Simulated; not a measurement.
Geometry (Å), basis STO-3G:
```xyz
2

Cd     0.00000     0.00000    -0.99188
Se     0.00000     0.00000     1.40030
```

Output of a run of the program:

```
WARN dft: RAYON_NUM_THREADS=1 ignored (pool sized by the plan → 1); use --threads N
Functional definition: PBE0
integrals: 0.01 GiB planned
530 factors; integrals over basis functions are off by at most 7.4e-4 eV
mean field: 0.18 GiB planned
mean field evaluation 1: about -211912.1688 eV, gradient 3.3e1 eV
mean field evaluation 2: about -211817.8299 eV, gradient 1.2e2 eV
mean field evaluation 4: about -211918.7788 eV, gradient 5.3e0 eV
mean field evaluation 8: about -211918.9338 eV, gradient 1.7e-1 eV
mean field -211918.93403486 eV, -7787.8771819686 hartree, gradient 8.4e-5 eV, S^2 0.000000; 0 other end points of the search recorded, 0 dependent functions left out
reference -211918.93404836 eV, -7787.8771824647 hartree; 41, 41 occupied and 4, 4 virtual orbitals, 530 factors
Total energy: -211918.93404836 eV, -7787.8771824647 hartree
```

### Question
Write an input that produces this run.

### Answer
One answer among several that fit: 
Input:
```yaml
crystal:
  periodic: [false, false, false]
  atoms:
    - {symbol: Cd, position_ang: [-0.00000000, -0.00000000, -0.99187572]}
    - {symbol: Se, position_ang: [0.00000000, 0.00000000, 1.40029513]}
basis:
  gaussian:
    orbitals: STO-3G
hamiltonian:
  xc: {name: PBE0}
```
